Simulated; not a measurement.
Q: Md62+, configuration [Ar] 3d10 4s1 4p6 4d3 5d1 (not the ground configuration). Method: scalar-relativistic Kohn-Sham, r2SCAN, spin-polarised, spherical densities, finite nucleus; open shells are filled with parallel spins first (spin-orbit coupling, left out, can overturn this in heavy ions); meta-GGA in the generalised Kohn-Sham scheme; Fermi nuclear charge, rms radius 5.89 fm (estimated from 0.836 A^(1/3) + 0.57 fm); computed with a radial shooting solver on a logarithmic mesh with Libxc functionals. Some entries of the table are withheld. Estimate them.

orbital  occ.  eigenvalue (hartree)  <r> (bohr)
1s up       1             -5516.344     0.01181
1s down     1             -5516.261     0.01181
2s up       1             -1181.954     0.04945
2s down     1             -1181.577     0.04945
2p up       3             -972.8101     0.04745
2p down     3             -972.4747     0.04744
3s up       1             -403.9813      0.1266
3s down     1             -403.8118      0.1265
3p up       3             -346.3564      0.1323
3p down     3             -346.1600      0.1322
3d up       5             -304.8046      0.1206
3d down     5             -304.4780      0.1205
4s up       1             -190.1048      0.2540
4s down     0             -189.0453      0.2543
4p up       3             -169.0011      0.2695
4p down     3             -167.9991      0.2699
4d up       3                   (1)         (2)
4d down     0                   (3)         (4)
5d up       1             -91.63294      0.4678
5d down     0             -90.51012      0.4686

A: 
(1) 4d up eigenvalue (hartree): -152.3477
(2) 4d up <r> (bohr): 0.2676
(3) 4d down eigenvalue (hartree): -151.3352
(4) 4d down <r> (bohr): 0.2678

Time and hardware: the run behind this took 0.22 s on one thread of Arm Neoverse N1. The host was shared with other jobs, which can slow a run.
